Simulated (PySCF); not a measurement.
Caution: the restricted solution is unstable towards spin-unrestricted or complex orbitals, so a lower solution exists.

**CNS, SMILES `N#C[S+]` (charge 1, multiplicity 1)**

Method: B3LYP-D3(BJ)/def2-TZVP in PySCF.

| Quantity | Value |
|---|---|
| HOMO | -15.77 eV |
| LUMO | -14.59 eV |
| HOMO–LUMO gap | 1.18 eV |
| total energy | -490.6237 Ha |
| cost | about 6 core-seconds (a rough figure) |

Bond lengths (Å): N1–C2 1.201, C2–S3 1.582. Bond angles (°): N1–C2–S3 179.8.
Charge +1, spin multiplicity 1.
